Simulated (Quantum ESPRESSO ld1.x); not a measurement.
Values are calculated unless marked as measured or tabulated.
Cm II, configuration [Rn] 5f(up 3.5, down 3.5) 7s2 (fractional occupations, a model configuration). Code: ld1.x of Quantum ESPRESSO 7.5. Model: scalar-relativistic Kohn-Sham, LDA (Slater exchange, Perdew-Zunger correlation), spin-polarised, spherical densities, point nucleus.

Unscreened Slater integrals over Kohn-Sham orbitals (cm^-1). They are taken over the spin-up orbitals.

integral    value
F0(7s,7s)   57383
F0(7s,5f)   72207
G3(7s,5f)  4480.1
F0(7s,6p)   69859
G1(7s,6p)  7392.8
F0(7s,6s)   71599
G0(7s,6s)  2926.3
F0(5f,5f)  164710
F2(5f,5f)   81043
F4(5f,5f)   52640
F6(5f,5f)   38546
F0(5f,6p)  132690
F2(5f,6p)   59043
G2(5f,6p)   39689
G4(5f,6p)   29112
F0(5f,6s)  153370
G3(5f,6s)   48788
F0(6p,6p)  118210
F2(6p,6p)   64508
F0(6p,6s)  129710
G1(6p,6s)   79708
F0(6s,6s)  147130

Derived for the open shells (J is the average intra-shell exchange parameter used in DFT+U). 5f: F4/F2 = 0.650, F6/F2 = 0.476, J = (286 F2 + 195 F4 + 250 F6)/6435 = 6695 cm^-1.

Time and hardware: the run behind this took 2 s (wall time) on one thread (processor not recorded).
